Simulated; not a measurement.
Results of a calculation; reference values are marked as such.
The lutetium ion Lu3+, 68 electrons, occupied as [Kr] 4d10 4f14 5s1 5p6 6p1 (not the ground configuration).

Code: a radial shooting solver on a logarithmic mesh with Libxc functionals. Model: scalar-relativistic Kohn-Sham, SOGGA, spin-polarised, spherical densities, point nucleus; open shells are filled with parallel spins first (spin-orbit coupling, left out, can overturn this in heavy ions).

Energy parts (hartree):
| part | energy |
|---|---|
| total | -14554.2287 |
| kinetic | 15904.5019 |
| electron-nucleus | -35786.3174 |
| Hartree | 5621.6201 |
| exchange-correlation | -294.0333 |

Orbitals (lengths in bohr, moments of r in powers of bohr):
orbital,occ.,eigenvalue (hartree),<r^2>,<1/r>
1s up,1,-2324.708,0.0005122,82.21
1s down,1,-2324.702,0.0005122,82.21
2s up,1,-396.8173,0.007921,19.18
2s down,1,-396.8140,0.007921,19.18
2p up,3,-349.2751,0.006496,17.55
2p down,3,-349.2716,0.006496,17.55
3s up,1,-90.91542,0.05170,7.090
3s down,1,-90.91238,0.05170,7.090
3p up,3,-76.65106,0.05228,6.587
3p down,3,-76.64791,0.05228,6.587
3d up,5,-59.52728,0.04345,6.236
3d down,5,-59.52410,0.04345,6.236
4s up,1,-19.13634,0.2583,2.999
4s down,1,-19.13074,0.2582,2.999
4p up,3,-14.45861,0.2941,2.732
4p down,3,-14.45212,0.2938,2.733
4d up,5,-8.35895,0.3489,2.418
4d down,5,-8.34985,0.3482,2.419
4f up,7,-1.65942,0.6416,1.846
4f down,7,-1.64183,0.6340,1.853
5s up,1,-3.53633,1.487,1.153
5s down,0,-3.49483,1.489,1.153
5p up,3,-2.41206,2.016,0.9762
5p down,3,-2.37283,2.023,0.9740
6p up,1,-0.78560,12.05,0.3850

The highest occupied level is 6p up at -21.377 eV. The configuration is held as typed, so some empty levels lie below it. The density falls to 0.001 e/bohr^3 at r = 4.22 bohr. Spin moment in Bohr magnetons: 2. Summed over all electrons, <r^2> = 41.25 bohr^2, which gives a Langevin (diamagnetic) susceptibility term of -32.7 x 10^-6 cm^3/mol.

The run behind this took 0.29 s on one thread (processor not recorded).
